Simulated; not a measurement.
These are the eigenvalues of the occupied orbitals of an atom or ion with whole-number occupations (eV). All-electron calculation, scalar-relativistic Kohn-Sham, LDA (Slater exchange, Perdew-Wang correlation), spin-polarised, spherical densities, point nucleus. Program: a radial shooting solver on a logarithmic mesh with Libxc functionals.

1s up: -158211.5
1s down: -158211.5
2s up: -31098.59
2s down: -31098.57
2p up: -24413.86
2p down: -24413.83
3s up: -8154.139
3s down: -8154.127
3p up: -6351.197
3p down: -6351.184
3d up: -5098.871
3d down: -5098.854
4s up: -2228.925
4s down: -2228.901
4p up: -1644.501
4p down: -1644.476
4d up: -1167.537
4d down: -1167.509
4f up: -697.4519
4f down: -697.4264
5s up: -536.6512
5s down: -536.6062
5p up: -346.4830
5p down: -346.4384
5d up: -179.6067
5d down: -179.5486
6s up: -88.3546
6s down: -88.0770
6p up: -44.0066
6p down: -43.4243
5f up: -27.8846
5f down: -27.6986
7s up: -14.5325
6d up: -11.5807
7p up: -7.7902

Which element is it, and in what charge state? The configuration may be excited. Open shells, if any, are filled with parallel spins first.

Answer. Z = 104, rutherfordium, charge +1: Rf+ in [Rn] 5f14 6d1 7s1 7p1. The list shows which subshells hold electrons but not how many an open one holds; the 1s level, -5814.2 hartree, gives Z - s = 107.8 by -(Z - s)^2/2, which with screening and relativity narrows Z to a few neighbours, and the depths of the outer levels then fix element, charge and occupations together.

The run behind this took 0.38 s of wall time on one thread (processor not recorded).
